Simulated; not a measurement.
Basis sets compared for Ru(C5H4Me)(CO)2(GeH3) (C8H10GeO2Ru). Total charge 0; singlet. Geometry r2SCAN-D4/def2-SVP. The program on 4 threads of Arm Neoverse V2 on a shared host; times are rough, and most runs start from earlier orbitals.

```xyz
22

Ru   -0.209   -0.301   -0.590
C     0.754   -0.232    1.485
C     0.445   -1.138    2.634
C     1.780   -0.411    0.510
C     1.791    0.736   -0.360
C     0.775    1.632    0.085
C     0.120    1.035    1.207
H    -0.624   -1.112    2.890
H     1.010   -0.824    3.528
H     0.721   -2.177    2.408
H     2.451   -1.268    0.446
H     2.470    0.903   -1.197
H     0.540    2.603   -0.352
H    -0.696    1.476    1.780
C    -1.774   -1.196   -0.170
O    -2.742   -1.748    0.144
C     0.093   -1.393   -2.056
O     0.319   -2.078   -2.961
Ge   -1.574    1.106   -2.098
H    -0.676    1.926   -3.056
H    -2.405    2.136   -1.294
H    -2.569    0.327   -2.983
```

In the def2 sets Ru takes a core potential; there is no spin–orbit coupling.

Binding counts from free atoms (Ru quintet, C triplet, H doublet, O triplet, Ge triplet) in the same basis, without a counterpoise term.

```
           level  functions  energy (Eh)  HOMO (eV)  LUMO (eV)  binding per atom (eV)  wall time
 PBE-D4/def2-SVP        253   -2631.9370      -5.64      -1.75                   4.92        5 s
PBE0-D4/def2-SVP        253   -2631.9553      -6.69      -0.80                   4.76      9.5 s
```

Estimate the rows for PBE-D4/def2-TZVP, PBE0-D4/def2-TZVP.


```tsv
level	functions	energy (Eh)	HOMO (eV)	LUMO (eV)	binding per atom (eV)	wall time
PBE-D4/def2-TZVP	458	-2632.7355	-5.73	-1.86	4.86	9.5 s
PBE0-D4/def2-TZVP	458	-2632.7496	-6.72	-0.87	4.71	24 s
```
